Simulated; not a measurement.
The einsteinium ion Es4+, 95 electrons, occupied as [Rn] 5f9 (the NIST ground configuration). Calculated with a radial shooting solver on a logarithmic mesh with Libxc functionals: scalar-relativistic Kohn-Sham, PBEsol, spin-polarised, spherical densities, finite nucleus; open shells are filled with parallel spins first (spin-orbit coupling, left out, can overturn this in heavy ions); Fermi nuclear charge, rms radius 5.85 fm (estimated from 0.836 A^(1/3) + 0.57 fm).

Normalised radial functions P(r) = r R(r), r in bohr:

```
   r/bohr * 6p down (the largest magnitude, 0.944, reaches the edge; | marks zero)
  0.00188                             *
 0.002507                             *
 0.003344                             |*
 0.004496                             |*
 0.005996                             |*
 0.008062                             | *
  0.01075                             |  *
  0.01434                             |   *
  0.01928                             |    *
  0.02572                             |    *
  0.03457                             |    *
  0.04611                             | *
  0.06151                           * |
  0.08269                       *     |
   0.1103                      *      |
   0.1471                            *|
   0.1978                             |       *
   0.2638                             |        *
   0.3546                            *|
    0.473                *            |
   0.6309                  *          |
   0.8482                             |      *
    1.131                             |                       *
    1.509                             |                          *
    2.029                             |                 *
    2.706                             |       *
    3.638                             | *
    4.852                             *
```

6p down: eigenvalue -65.535 eV, 4 radial nodes at r = 0.0539, 0.153, 0.347, 0.770 bohr, <r> = 1.54 bohr, 90 % of the charge inside 2.20 bohr.

Timing: the run behind this took 0.34 s (wall time) on one thread (processor not recorded).
